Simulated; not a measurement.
One change: `[AlH2][CH]1O[SiH2]1` becomes `BrC1O[SiH2]1`.

PBE0-D4/def2-TZVP geometries, multiplicity 1.

Scalar relativity is left out up to krypton.

```json
{"property": "HOMO energy (PBE0/def2-TZVPP) / eV", "`[AlH2][CH]1O[SiH2]1`": "-7.27"}
{"property": "LUMO energy (PBE0/def2-TZVPP) / eV", "`[AlH2][CH]1O[SiH2]1`": "-1.41"}
{"property": "LUMO energy (PBE/def2-TZVPP) / eV", "`[AlH2][CH]1O[SiH2]1`": "-2.19"}
{"property": "HOMO energy (B3LYP/def2-TZVPP) / eV", "`[AlH2][CH]1O[SiH2]1`": "-7.04"}
{"property": "ideal-gas entropy at 298 K and 1 bar (rigid rotor, harmonic PBE0-D4/def2-TZVP) / J/(mol·K)", "`[AlH2][CH]1O[SiH2]1`": "324"}
{"property": "zero-point energy (PBE0-D4/def2-TZVP) / kJ/mol", "`[AlH2][CH]1O[SiH2]1`": "130.8"}
```

Question: Give the same properties after the change, and the shifts. (Estimate.)

Answer: the program gave:
| property | `BrC1O[SiH2]1` | shift |
| --- | --- | --- |
| HOMO energy (PBE0/def2-TZVPP) / eV | -7.39 | -0.12 |
| LUMO energy (PBE0/def2-TZVPP) / eV | -1.13 | 0.28 |
| LUMO energy (PBE/def2-TZVPP) / eV | -1.97 | 0.22 |
| HOMO energy (B3LYP/def2-TZVPP) / eV | -7.17 | -0.13 |
| ideal-gas entropy at 298 K and 1 bar (rigid rotor, harmonic PBE0-D4/def2-TZVP) / J/(mol·K) | 308 | -16 |
| zero-point energy (PBE0-D4/def2-TZVP) / kJ/mol | 98.8 | -32.0 |

With PBE0 the HOMO falls by 0.12 eV and the LUMO rises by 0.28 eV, so the gap widens by about 0.40 eV. PBE moves the HOMO by -0.18 eV and ωB97M-V by -0.10 eV. The zero-point energy changes by -32.0 kJ/mol with -6 modes.

B3LYP here is the variant with VWN-RPA as its local correlation; programs differ in this.

Spin–orbit coupling is left out; it splits and shifts lone-pair levels of the heavy atoms by tenths of an eV.

Positive LUMOs are unbound, so they and the gaps depend on the basis.

Wall-clock times of runs on species here (7 to 9 atoms): PBE0-D4/def2-TZVPP single point (2 runs), 2.9 to 3.8 s each; B97M-V/def2-TZVPP single point (2 runs), 9.5 to 13 s each; wB97M-V/def2-TZVPP single point (2 runs), 13 to 15 s each; PBE0-D4/def2-TZVP relaxation (2 runs), 31 to 43 s each; PBE0-D4/def2-TZVP vibrational analysis (2 runs), 1.8 to 2.5 min each. They ran on 2 threads of Arm Neoverse V1 or Arm Neoverse V2. The hosts were shared, so the times are rough. The program was a development build.
